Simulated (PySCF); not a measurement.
Screening by computed properties: pick the candidate that meets the target.

All species are isolated and taken at one optimised geometry, non-relativistic unless stated; the electronic structure was computed with PySCF and density fitting.

Dipoles, sizes and rotational constants follow the conformer. The torsions of the flexible species, by atom-mapped SMILES:
- `[CH3:1][SiH2:2][P:3]([CH3:4])[C:5]([F:6])=[C:7]([F:8])[F:9]`: C1–Si2–P3–C4 174°, Si2–P3–C5–F6 75°
- `[CH3:1][C:2]([CH3:3])([CH3:4])[C:5](=[O:6])[F:7]`: C1–C2–C5–O6 0°
- `[F:1][Si:2]([F:3])([F:4])[SH:5]`: H–S5–Si2–F1 -60°

(1) Wanted: smallest rotational constant between 1 GHz and 1.6 GHz (GFN2-xTB) and HOMO energy below -7.3 eV (PBE0/pcSseg-1), at GFN2-xTB geometries. Which candidate meets both?
A. `C=C1CC[C@H]1C#N`
B. `CC(C)(C)C(=O)F`
C. `FC1=CS[CH+]S1`
D. `ClC1=CCCS1`
E. `C[SiH2]P(C)C(F)=C(F)F`

(2) Wanted: dipole moment below 1.8 D (PBE0/pcSseg-1) and HOMO–LUMO gap below 8 eV (PBE0/pcSseg-1), at GFN2-xTB geometries. Which candidate meets both?
A. `C=C1CC[C@H]1C#N`
B. `ClC1=CCCS1`
C. `C[SiH2]P(C)C(F)=C(F)F`
D. `F[Si](F)(F)S`
E. `CC(C)(C)C(=O)F`

## Answers

(1) C. Computed values:
| species | smallest rotational constant | HOMO energy |
| --- | --- | --- |
| C[SiH2]P(C)C(F)=C(F)F | 0.673 GHz | -6.82 eV |
| ClC1=CCCS1 | 1.312 GHz | -6.15 eV |
| FC1=CS[CH+]S1 | 1.507 GHz | -13.60 eV |
| C=C1CC[C@H]1C#N | 1.718 GHz | -7.81 eV |
| CC(C)(C)C(=O)F | 1.992 GHz | -8.73 eV |

(2) C. Computed values:
```csv
species,dipole moment,HOMO–LUMO gap
C[SiH2]P(C)C(F)=C(F)F,1.59 D,6.53 eV
F[Si](F)(F)S,1.99 D,8.57 eV
ClC1=CCCS1,2.79 D,6.17 eV
CC(C)(C)C(=O)F,3.13 D,8.43 eV
C=C1CC[C@H]1C#N,4.20 D,7.36 eV
```

Time and hardware: 6 timed runs behind this (PBE0/pcSseg-1 NMR shielding; inputs of 6 to 17 atoms) needed 5.1 to 61 s of wall time each (median 14 s), on one thread of Arm Neoverse N1 or Arm Neoverse V1 (where recorded). Some hosts were shared with other jobs.
